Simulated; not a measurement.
Consider the formal exchange of groups at a Ge–C bond: `N=[C](S)[GeH3]` + `CC(O)C#N` → `C[CH]([GeH3])C#N` + `N=C(O)S`.

Computed with an electronic-structure code on PBE0-D4/def2-TZVP structures; ΔE is electronic, products minus reactants. CCSD(T)/CBS adds triple-zeta CCSD(T) − MP2 to the extrapolated MP2 energy (def2 sets, frozen cores). DFT in def2-TZVPP. B3LYP here is the variant with VWN-RPA as its local correlation; programs differ in this. For Ge outer-core shells are correlated without core-valence functions, which leaves a few kJ/mol of doubt a bond. Scalar relativity is left out up to krypton. One conformer a species, not always the lowest.

```
             level  ΔE (kJ/mol)  difference from CCSD(T)/CBS
            PBE-D4        -73.7                         -5.2
         r2SCAN-D4        -77.2                         -8.7
           PBE0-D4        -77.3                         -8.8
          B3LYP-D4        -70.9                         -2.4
           ωB97X-V        -74.1                         -5.6
           ωB97M-V        -73.8                         -5.3
               PBE        -73.0                         -4.5
            r2SCAN        -76.9                         -8.4
              PBE0        -76.7                         -8.2
             B3LYP        -69.8                         -1.3
     HF/def2-TZVPP        -71.4                         -2.9
    MP2/def2-TZVPP        -76.1                         -7.6
CCSD(T)/def2-TZVPP        -68.2                          0.3
     HF/def2-QZVPP        -71.1                         -2.6
      HF/CBS(def2)        -71.1                         -2.6
     MP2/CBS(def2)        -76.3                         -7.8
       CCSD(T)/CBS        -68.5                            0
```

Largest T1 diagnostic among the species: 0.014.

From PBE to PBE0 (25 % exact exchange), in def2-TZVPP and without D4, ΔE moves by −3.7 kJ/mol.

CCSD(T)/CBS has its own doubt, a few kJ/mol and more with outer-core shells, so smaller differences from it don't rank the levels.

Wall-clock times of runs on species here (7 to 12 atoms): PBE-D4/def2-TZVPP single point (4 runs), 1.9 to 3.3 s each on 2 to 4 threads; B3LYP-D4/def2-TZVPP single point (4 runs), 3.2 to 6 s each on 2 to 4 threads; wB97X-V/def2-TZVPP single point (4 runs), 6 to 10 s each on 2 to 4 threads; wB97M-V/def2-TZVPP single point (4 runs), 8.5 to 14 s each on 2 to 4 threads; PBE0-D4/def2-TZVP relaxation (4 runs), 21 to 73 s each on 2 to 4 threads; PBE0-D4/def2-TZVP vibrational analysis (2 runs), 88 s to 3 min each on 2 threads. They ran on various AMD EPYC and Arm Neoverse processors. The hosts were shared, so the times are rough. The program was a development build.
